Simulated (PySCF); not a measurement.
Species: C6H10OSi.
Geometry (GFN2-xTB, Å), atoms numbered from 1 in this order:
```xyz
18
C6H10OSi angstrom
C     -2.7922   -0.4876   -0.1498
C     -1.9522    0.7870   -0.0585
C     -0.5176    0.4657    0.1985
C      0.1073    0.3461    1.4063
O      1.4002    0.0235    1.2516
C      1.6421   -0.0781   -0.0792
Si     3.3895   -0.4831   -0.6096
C      0.4852    0.1835   -0.7624
H     -2.4279   -1.1241   -0.9528
H     -2.7346   -1.0448    0.7826
H     -3.8340   -0.2431   -0.3441
H     -2.3349    1.4148    0.7489
H     -2.0343    1.3427   -0.9950
H     -0.2540    0.4694    2.4090
H      4.2946    0.5613   -0.1246
H      3.4000   -0.5302   -2.0714
H      3.7872   -1.7752   -0.0471
H      0.3668    0.1785   -1.8274
```

The calculation used TDDFT PBE0/def2-SVPD, vertical, gas phase, core orbitals frozen in the response (PySCF 2.14.0, density-fitted response routines).

Kohn–Sham orbitals with the atoms that hold most of them (Löwdin shares over 4%, at most four atoms; ? is withheld):

```csv
orbital,ε (eV),atoms
HOMO-3,-9.83,"Si7 25%, H16 17%, H15 11%, C2 9%"
HOMO-2,-9.33,"C6 16%, Si7 13%, C2 12%, C8 12%"
HOMO-1,-7.87,?
HOMO,?,"C4 28%, C6 24%, C3 16%, C8 10%"
LUMO,-0.21,?
LUMO+1,0.60,"Si7 27%, C8 8%, C6 7%, H16 6%"
LUMO+2,0.88,"Si7 17%, C1 12%, C2 12%, H12 8%"
```

Question: Which atoms hold the LUMO, and with what shares?

Answer: C6 (bonded to C, O and Si) 19%; C4 (bonded to C, O and H) 17%; C8 (bonded to 2 C and H) 15%; O5 (bonded to 2 C) 15%. By element: carbon 50% or more, oxygen 15%.

Question: Which atoms hold the HOMO-1, and with what shares?

Answer: C8 (bonded to 2 C and H) 30%; O5 (bonded to 2 C) 22%; C3 (bonded to 3 C) 20%; C6 (bonded to C, O and Si) 10%. By element: carbon 60% or more, oxygen 22%.

Question: What is the HOMO energy, and the HOMO–LUMO gap?

Answer: ε(HOMO) = -6.53 eV; the gap is 6.31 eV (0.2320 hartree).

Question: How does S1 compare with the orbital gap of 6.31 eV?

Answer: S1 is at 5.72 eV (f = 0.284), 0.60 eV below the gap, made of HOMO→LUMO (96%). 

Question: One configuration dominates each of S1 and S2. Which, and how do the shares of the two leading atoms of either orbital change from the occupied to the empty one?

Answer: 
- S1 (5.72 eV, f 0.284), HOMO→LUMO (96%): C4 28% → 17%, C6 24% → 19%
- S2 (6.06 eV, f 0.0020), HOMO→LUMO+1 (94%): C4 28% → at most 7%, C6 24% → 7%, Si7 at most 11% → 27%, C8 10% → 8%

One conformer stands for the species.

The TDDFT PBE0/def2-SVPD run behind this (18 atoms in its input) took 61 s on one thread of Arm Neoverse V1, with a peak memory of 0.93 GiB. The host was shared, so the time is rough.
